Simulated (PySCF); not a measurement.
CH8FNSi2, SMILES N[SiH2]C[SiH2]F.

Geometry: PBE0-D3(BJ)/def2-SVP. The structure was generated by enumeration, and PubChem lists no compound with its InChIKey, so it may never have been made. One conformer was computed; it need not be the lowest.

Two levels are set side by side: PBE/def2-TZVP (PySCF) and HF/def2-TZVP (PySCF). Same geometry, gas phase. Differences are taken from unrounded values.

```csv
quantity,PBE
orbital gap (eV),5.30
highest occupied level (eV),-6.14
lowest empty level (eV),-0.84
dipole moment (D),2.70
mean polarisability (bohr³),72.6
```

These are the PBE values. What does HF give? (The exact figures need the calculation; the answer reports its results.)


```json
[
 {"quantity": "orbital gap (eV)", "HF": "14.06", "PBE minus HF": "-8.75"},
 {"quantity": "highest occupied level (eV)", "HF": "-11.04", "PBE minus HF": "4.90"},
 {"quantity": "lowest empty level (eV)", "HF": "3.02", "PBE minus HF": "-3.85"},
 {"quantity": "dipole moment (D)", "HF": "2.81", "PBE minus HF": "-0.10"},
 {"quantity": "mean polarisability (bohr³)", "HF": "63.6", "PBE minus HF": "9.0"}
]
```

Without exact exchange PBE keeps part of each electron's self-repulsion, which lifts occupied levels and narrows the gap. Loosely held outer electrons make PBE densities more polarisable. Differences between two approximate levels are no errors against the true value.

Rough cost on one machine, each run with all the roots and properties that it gave: HF against PBE about 1/3.
